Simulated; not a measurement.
The numbers below are computed, except where a source is named.
Question: Valence configurations of the californium ion Cf3+ (all share [Rn]). Code: a radial shooting solver on a logarithmic mesh with Libxc functionals. Model: Dirac Kohn-Sham, PBE, spin-unpolarised, spherical densities, point nucleus; open shells fill j = l - 1/2 first. Order these by energy: 5f7 7s2; 5f8 7p1; 5f7 6d1 7s1; 5f9; 5f6 7s1 7p2; 5f5.5 6d2 7s1 7p0.5; 5f8 7s1; 5f6 6d2 7s1; 5f8.5 6d0.5; 5f8 6d1.

Answer: From the lowest, in eV above it: 5f9 0.000; 5f8.5 6d0.5 4.152; 5f8 6d1 8.973; 5f8 7s1 9.824; 5f8 7p1 15.325; 5f7 6d1 7s1 22.284; 5f7 7s2 24.303; 5f6 6d2 7s1 37.721; 5f5.5 6d2 7s1 7p0.5 52.220; 5f6 7s1 7p2 56.419. NIST lists [Rn] 5f9 as the ground configuration; this level of theory agrees among the configurations tried. The energies are those of spherical spin-averaged densities, not of single terms.

Timing: 10 timed runs behind this took 0.24 to 0.27 s of wall time each (median 0.26 s), on one thread (processor not recorded).
